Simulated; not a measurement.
**One step, several reactants**

1,2-elimination: in every member these bonds form or tighten: C–H; these break or loosen: C–H, C–Si. Only the spectator groups change.

Gas-phase electronic energies, without zero-point energy, by CCSD(T) at an estimated basis limit (MP2 extrapolated from triple and quadruple zeta, plus CCSD(T) − MP2 in triple zeta); the program, def2-TZVPP and QZVPP, frozen cores, on PBE0-D4/def2-TZVP structures. Extrapolation: Hartree–Fock as exp(−7.88 √X), correlation as X^−2.97. All energies, in kcal/mol, count from the reactant; the end structure is reached by relaxing down from the saddle. Brackets give SMILES, or, where every atom is bracketed, only which atoms are joined. Steps whose reference was doubtful or whose search ended elsewhere are left out.

| reactants | products | saddle | end structure |
| --- | --- | --- | --- |
| C₃H₁₀Si (CC[SiH2]C) | CH₄Si ([CH2][SiH2]) + C₂H₆ (CC) | 94.88 | 49.76 |
| C₂H₁₀Si₂ (C[SiH](C)[SiH3]) | CH₆Si₂ ([CH2][SiH][SiH3]) + CH₄ | ? | 47.00 |
| C₃H₁₀Si (C[SiH](C)C) | C₂H₆Si (C=[SiH]C) + CH₄ | 94.98 | 50.62 |
| C₄H₁₂Si (C[Si](C)(C)C) | C₃H₈Si (C=[Si](C)C) + CH₄ | 93.40 | 50.61 |

Problem. What is the height of the saddle for C₂H₁₀Si₂ (C[SiH](C)[SiH3])? (Judge from chemistry; the value comes from the calculation.)

Solution. The calculation gives: 96.14 kcal/mol relative to the reactant, the highest of the series.

No T1 diagnostic of these runs exceeds 0.013. The restricted Hartree–Fock reference is unstable towards an unrestricted one at one or more of these structures.

For scale, one of the runs: CCSD(T)/def2-TZVPP, 334 basis functions, launched by `dft run in.yaml --threads 8 --pin off --events-out ev --progress --plain --max-ram 19148MiB`. The run took 66 s on 8 CPU threads of an Intel Xeon 6975P-C (shared host), with 17 GiB of host memory at its peak.
